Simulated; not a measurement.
Reactions of C$_{2}$H$_{8}$BFSi, SMILES `BC[SiH2]CF`.

Program: an electronic-structure code. Geometries: PBE0-D4/def2-TZVP. ΔE: electronic, gas phase. CBS: MP2 limit from def2 TZ/QZ plus the TZ coupled-cluster correction, frozen cores. This one scheme is used for every species. Functionals use def2-TZVPP. B3LYP here is the variant with VWN-RPA as its local correlation; programs differ in this. Triplets are unrestricted, without spin–orbit coupling. For Br, Ge outer-core shells are correlated without core-valence functions, which leaves a few kJ/mol of doubt a bond. Scalar relativity is left out up to krypton. One conformer a species, not always the lowest.

```csv
reaction,B3LYP-D4 (kJ/mol),HF/CBS(def2) (kJ/mol),PBE-D4 (kJ/mol)
`BC[SiH2]CF` + `CC(C)N` → `BNC(C)C` + `C[SiH2]CF`,-142,-135,-138
`BC[SiH2]CF` + CH₃OH → `CO[SiH2]CF` + `BC`,-81,-99,-65
`BC[SiH2]CF` + fluoromethane → `FC[SiH2]CF` + `BC`,33,32,34
`BC[SiH2]CF` + HBr → `FC[SiH2]CBr` + BH₃,85,77,94
`BC[SiH2]CF` → `B[Si](C)(C)F`,-203,-213,-195
`BC[SiH2]CF` + `OCS` → `FCOCS` + `BC[SiH3]`,11,1,13
`BC[SiH2]CF` + `[F][GeH2][SH]` → `BC[S][GeH2][F]` + `FC[SiH3]`,69,66,72
`BC[SiH2]CF` + `C#CO` → `C#COCF` + `BC[SiH3]`,35,20,39
`BC[SiH2]CF` → `B[SiH2]CF` + `[CH2]` (triplet),515,370,527
`BC[SiH2]CF` + `C=C=N` → `BC[SiH2]N=C=C` + fluoromethane,-87,-102,-75
```

Give the CCSD(T)/CBS values in the same order. (Estimate.)

The program gave: -136, -76, 37, 85, -213, 14, 71, 38, 523, -86 kJ/mol.

Largest T1 diagnostic: 0.015, for `C=C=N`.

Wall times of runs on species here (2 to 15 atoms): PBE-D4/def2-TZVPP single point (25 runs), 0.5 to 4.2 s each; PBE0-D4/def2-TZVP vibrational analysis (19 runs), 1.9 s to 3.1 min each. They ran on 2 to 4 threads of various AMD EPYC, Arm Neoverse and Intel Xeon processors (where recorded). Some hosts were shared, so the times are rough. The program was a development build.
